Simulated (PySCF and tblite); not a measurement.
The numbers below are computed, except where a source is named.
C6H8O2, numbered as in [CH3:1][O:2][C@H:3]1[CH:4]=[CH:5][C:6](=[O:7])[CH2:8]1.

Level: CAM-B3LYP-D3(BJ)/def2-TZVP (IEF-PCM, chloroform)//PBE0-D3(BJ)/def2-SVP, thermal terms from GFN2-xTB, symmetry numbers and mirror pairs counted. Conformers within 3 kcal/mol (GFN2-xTB free energy) were kept, 8 at most. Of two unlike H on one atom, a is the less shielded (WP04/pcSseg-1 (IEF-PCM, chloroform)). (PySCF 2.14, tblite 0.8.)

An NOE distance is ⟨r⁻⁶⟩^(−1/6) over all pairs of like atoms and, for the average, over conformers.

Torsions listed: C1–O2–C3–C8. The 5-ring runs over atoms 3–4–5–6–8.

```json
{"conformer": "1", "shape": "5-ring flat; -74°", "weight %": "66.0"}
{"conformer": "2", "shape": "5-ring envelope (ring torsions -2, -6, 11, -12, 9°); -165°", "weight %": "34.0"}
```

(1) Which H–H contacts under 3.5 Å would NOEs report (pairs on one atom left out) at 298.15 K?

(2) In a model where alignment follows shape alone (order matrix 0.0005 × (3G/tr G − 1)/2, G the second moments of the atom positions; splitting J + 2D), what are the one-bond C–H dipolar couplings D?

## Answers

(1) 
```json
{"pair": "H3 ··· H8a", "in 1 (Å)": "2.42", "in 2 (Å)": "2.41", "average (Å)": "2.41"}
{"pair": "H4 ··· H5", "in 1 (Å)": "2.65", "in 2 (Å)": "2.63", "average (Å)": "2.65"}
{"pair": "H1 ··· H3", "in 1 (Å)": "2.69", "in 2 (Å)": "2.64", "average (Å)": "2.67"}
{"pair": "H3 ··· H4", "in 1 (Å)": "2.68", "in 2 (Å)": "2.70", "average (Å)": "2.69"}
{"pair": "H3 ··· H8b", "in 1 (Å)": "3.00", "in 2 (Å)": "2.99", "average (Å)": "3.00"}
{"pair": "H1 ··· H8b", "in 1 (Å)": "2.95", "in 2 (Å)": "4.31", "average (Å)": "3.14"}
{"pair": "H1 ··· H4", "in 1 (Å)": "4.47", "in 2 (Å)": "2.86", "average (Å)": "3.35"}
```

Longer pairs under the limit may be missing.

(2) H1 1.3 Hz (1.3 in conformer 1), H3 3.6 Hz (3.7 in conformer 1), H4 0.5 Hz (1.4 in conformer 1), H5 -3.5 Hz (-4.7 in conformer 1), H8b 3.4 Hz (3.0 in conformer 1), H8a 2.7 Hz (2.7 in conformer 1).

The run behind this (16 atoms in its input) needed 5.2 min (wall time) on one thread of Intel Xeon at 2.7 GHz. The host was shared with other jobs.
